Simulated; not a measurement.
Sm3+, configuration [Xe] 4f5 (the NIST ground configuration). Method: Dirac Kohn-Sham, XLYP, spin-unpolarised, spherical densities, finite nucleus; open shells are shared between the two j in proportion to 2j + 1; Fermi nuclear charge, rms radius 5.0819 fm; computed with a radial shooting solver on a logarithmic mesh with Libxc functionals.

Spin-orbit splittings of the eigenvalues, e(l+1/2) - e(l-1/2), with zeta = 2 splitting/(2l+1) and mean radii in bohr:

| shell | occ. | splitting (eV) | zeta (eV) | <r> j=l-1/2 | <r> j=l+1/2 |
|---|---|---|---|---|---|
| 2p | 6 | 603.1 | 402.1 | 0.08072 | 0.08735 |
| 3p | 6 | 122.1 | 81.39 | 0.2442 | 0.2569 |
| 3d | 10 | 26.51 | 10.60 | 0.2286 | 0.2326 |
| 4p | 6 | 26.95 | 17.97 | 0.5921 | 0.6209 |
| 4d | 10 | 4.836 | 1.934 | 0.6618 | 0.6720 |
| 4f | 5 | 0.6022 | 0.1721 | 0.9013 | 0.9117 |
| 5p | 6 | 3.933 | 2.622 | 1.531 | 1.613 |
| 5d | 0 | 0.3858 | 0.1543 | 2.226 | 2.260 |

Run time: the run behind this needed 0.15 s (wall time) on one thread (processor not recorded).
